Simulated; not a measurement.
Values are calculated unless marked as measured or tabulated.
Species: neutral lawrencium. Configuration: [Rn] 5f14 7p1 6d2 (not the ground configuration). Level of theory: scalar-relativistic Kohn-Sham, BLYP, spin-polarised, spherical densities, point nucleus; open shells are filled with parallel spins first (spin-orbit coupling, left out, can overturn this in heavy ions) (a radial shooting solver on a logarithmic mesh with Libxc functionals).

X-ray form factor f0, the Fourier transform of the density (f0(0) = 103):

sin(theta)/lambda (1/angstrom),f0 (electrons)
0.05,101.300
0.1,97.629
0.15,93.292
0.2,88.561
0.25,83.650
0.3,78.805
0.4,69.954
0.5,62.556
0.6,56.478
0.8,47.192
1,40.458
1.25,34.180
1.5,29.184
2,21.383

Time and hardware: the calculation behind this took 0.59 s (wall time) on one thread (processor not recorded).
